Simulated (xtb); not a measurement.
xtb input (GFN2-xTB):

```bash
xtb mol.xyz --gfn 2 --ohess tight --chrg -1 --uhf 0
```
mol.xyz:
```
11

C     -1.26991438    -0.12033454    -0.22662850
C      0.02291174    -0.00462653     0.56956999
C      1.19438733     0.08181916    -0.28892410
O      2.40279432     0.28079139     0.48487004
H     -1.24752845    -1.05438831    -0.77780055
H     -1.47055460     0.73373403    -0.86922109
H     -2.15454464    -0.20353886     0.51795683
H     -0.05580805     0.90378704     1.18770792
H      0.14820861    -0.83505476     1.25233439
H      1.14449034     0.94045009    -0.99895576
H      1.30920082    -0.75988333    -0.91646232
```

Output:

```
           -------------------------------------------------
          |                Calculation Setup                |
           -------------------------------------------------

           -------------------------------------------------
          |                 G F N 2 - x T B                 |
           -------------------------------------------------

        Reference                      10.1021/acs.jctc.8b01176
      * Hamiltonian:
        H0-scaling (s, p, d)           1.850000    2.230000    2.230000
        zeta-weighting                 0.500000
      * Dispersion:
        s8                             2.700000
        a1                             0.520000
        a2                             5.000000
        s9                             5.000000
      * Repulsion:
        kExp                           1.500000    1.000000
        rExp                           1.000000
      * Coulomb:
        alpha                          2.000000
        third order                    shell-resolved
        anisotropic                    true
        a3                             3.000000
        a5                             4.000000
        cn-shift                       1.200000
        cn-exp                         4.000000
        max-rad                        5.000000

          ...................................................
          :                      SETUP                      :
          :.................................................:
          :  # basis functions                  23          :
          :  # atomic orbitals                  23          :
          :  # shells                           15          :
          :  # electrons                        26          :
          :  max. iterations                   250          :
          :  Hamiltonian                  GFN2-xTB          :
          :  restarted?                      false          :
          :  GBSA solvation                  false          :
          :  PC potential                    false          :
          :  electronic temp.          300.0000000     K    :
          :  accuracy                    1.0000000          :
          :  -> integral cutoff          0.2500000E+02      :
          :  -> integral neglect         0.1000000E-07      :
          :  -> SCF convergence          0.1000000E-05 Eh   :
          :  -> wf. convergence          0.1000000E-03 e    :
          :  Broyden damping             0.4000000          :
          :  net charge                         -1          :
          :  unpaired electrons                  0          :
          ...................................................

 iter      E             dE          RMSdq      gap      omega  full diag
   1    -14.1946902 -0.141947E+02  0.469E+00   11.95       0.0  T
   2    -14.3343558 -0.139666E+00  0.211E+00    8.72       1.0  T
   3    -14.3370146 -0.265878E-02  0.120E+00    7.99       1.0  T
   4    -14.3376315 -0.616960E-03  0.314E-01    7.33       1.0  T
   5    -14.3377087 -0.772058E-04  0.111E-01    7.49       1.0  T
   6    -14.3377259 -0.171507E-04  0.314E-02    7.54       1.0  T
[...]
     1   6 C        2   6 C                                       1.5214576 (max)
     1   6 C        5   1 H                                       1.0905363 (min)
     1   6 C        6   1 H                                       1.0905865
     1   6 C        7   1 H                                       1.0944509
     2   6 C        8   1 H                                       1.0937320
     2   6 C        9   1 H                                       1.0938438

 * 2 distinct bonds (by element types)

   Z      Z             #   av. dist./Å        max./Å        min./Å
   1 H    6 C           5     1.0926299     1.0944509     1.0905363
   6 C    6 C           1     1.5214576     1.5214576     1.5214576

           -------------------------------------------------
          |               Frequency Printout                |
           -------------------------------------------------
 projected vibrational frequencies (cm⁻¹)
eigval :       -0.00    -0.00    -0.00    -0.00     0.00     0.00
eigval :      123.74   201.63   270.89   459.77   750.99   821.54
eigval :      891.95  1024.26  1084.36  1149.54  1223.52  1240.21
eigval :     1285.95  1298.44  1386.51  1394.41  1504.44  1509.91
eigval :     1512.98  1520.48  2011.06  2255.55  2923.12  2936.58
eigval :     2957.68  2985.53  2995.35
 reduced masses (amu)
   1:  5.47   2: 11.46   3: 10.16   4: 12.95   5: 10.21   6: 13.51   7:  8.70   8:  2.01
   9:  9.33  10: 12.00  11:  2.00  12:  8.71  13:  2.29  14:  6.04  15:  8.74  16:  6.55
  17: 13.25  18:  3.20  19:  4.69  20:  1.66  21:  2.89  22:  2.96  23:  1.97  24:  1.75
  25:  1.58  26:  1.63  27:  1.65  28:  1.35  29:  1.76  30:  1.97  31:  1.48  32:  1.95
  33:  1.39
 IR intensities (km·mol⁻¹)
   1:  0.50   2: 14.50   3:  5.36   4: 23.49   5:  7.10   6: 28.87   7:  3.77   8:  0.78
   9:  4.68  10:  4.20  11:  0.03  12: 83.02  13: 13.90  14: 13.39  15:  2.33  16: 49.97
  17:470.54  18: 15.66  19: 17.49  20:  1.67  21:126.99  22: 47.02  23: 16.11  24:118.79
  25:  0.04  26:  1.78  27:673.63  28:484.93  29:134.78  30: 99.93  31:100.56  32:117.93
  33: 65.45
 Raman intensities (Ä⁴*amu⁻¹)
   1:  0.00   2:  0.00   3:  0.00   4:  0.00   5:  0.00   6:  0.00   7:  0.00   8:  0.00
   9:  0.00  10:  0.00  11:  0.00  12:  0.00  13:  0.00  14:  0.00  15:  0.00  16:  0.00
  17:  0.00  18:  0.00  19:  0.00  20:  0.00  21:  0.00  22:  0.00  23:  0.00  24:  0.00
  25:  0.00  26:  0.00  27:  0.00  28:  0.00  29:  0.00  30:  0.00  31:  0.00  32:  0.00
  33:  0.00
 output can be read by thermo (or use thermo option).
 writing <g98.out> molden fake output.
 recommended (thermochemical) frequency scaling factor: 1.0
           -------------------------------------------------
          |             Thermodynamic Functions             |
           -------------------------------------------------

cs  symmetry found (for desy threshold:  0.10E+00) used in thermo

          ...................................................
          :                      SETUP                      :
          :.................................................:
          :  # frequencies                          27      :
          :  # imaginary freq.                       0      :
          :  linear?                             false      :
          :  only rotor calc.                    false      :
          :  symmetry                               cs      :
          :  rotational number                       1      :
          :  scaling factor                  1.0000000      :
          :  rotor cutoff                   50.0000000 cm⁻¹ :
          :  imag. cutoff                  -20.0000000 cm⁻¹ :
Note: The following floating-point exceptions are signalling: IEEE_DENORMAL
normal termination of xtb
          :.................................................:

    mode    ω/cm⁻¹     T·S(HO)/kcal·mol⁻¹    T·S(FR)/kcal·mol⁻¹   T·S(vib)
   ------------------------------------------------------------------------
       1    123.74    -0.90668 ( 97.40%)    -0.78767 (  2.60%)    -0.90359
       2    201.63    -0.63153 ( 99.62%)    -0.64321 (  0.38%)    -0.63158
       3    270.89    -0.47421 ( 99.88%)    -0.55579 (  0.12%)    -0.47430
   ------------------------------------------------------------------------

   temp. (K)  partition function   enthalpy   heat capacity  entropy
                                   cal/mol     cal/K/mol   cal/K/mol   J/K/mol
 298.15  VIB   6.02                 1475.791     10.749      8.508
         ROT  0.433E+05              888.752      2.981     24.199
         INT  0.261E+06             2364.544     13.730     32.707
         TR   0.439E+27             1481.254      4.968     38.132
         TOT                        3845.7976    18.6981    70.8389   296.3901

       T/K    H(0)-H(T)+PV         H(T)/Eh          T*S/Eh         G(T)/Eh
   ------------------------------------------------------------------------
    298.15    0.612867E-02    0.966184E-01    0.336579E-01    0.629605E-01
   ------------------------------------------------------------------------

         :::::::::::::::::::::::::::::::::::::::::::::::::::::
         ::                  THERMODYNAMIC                  ::
         :::::::::::::::::::::::::::::::::::::::::::::::::::::
         :: total free energy         -14.141986893439 Eh   ::
         ::.................................................::
         :: total energy              -14.204947422481 Eh   ::
         :: zero point energy           0.090489718899 Eh   ::
         :: G(RRHO) w/o ZPVE           -0.027529189857 Eh   ::
         :: G(RRHO) contrib.            0.062960529042 Eh   ::
         :::::::::::::::::::::::::::::::::::::::::::::::::::::

optimized geometry written to: xtbopt.xyz

           -------------------------------------------------
          | TOTAL ENERGY              -14.204947422481 Eh   |
          | TOTAL ENTHALPY            -14.108329034990 Eh   |
          | TOTAL FREE ENERGY         -14.141986893439 Eh   |
          | GRADIENT NORM               0.000434786251 Eh/α |
          | HOMO-LUMO GAP               9.624909462143 eV   |
           -------------------------------------------------

------------------------------------------------------------------------
------------------------------------------------------------------------
 total:
 SCF:
 ANC optimizer:
 analytical hessian:
```

It need not be the lowest isomer of its formula. Whether it binds its extra electron was not tested at this geometry.
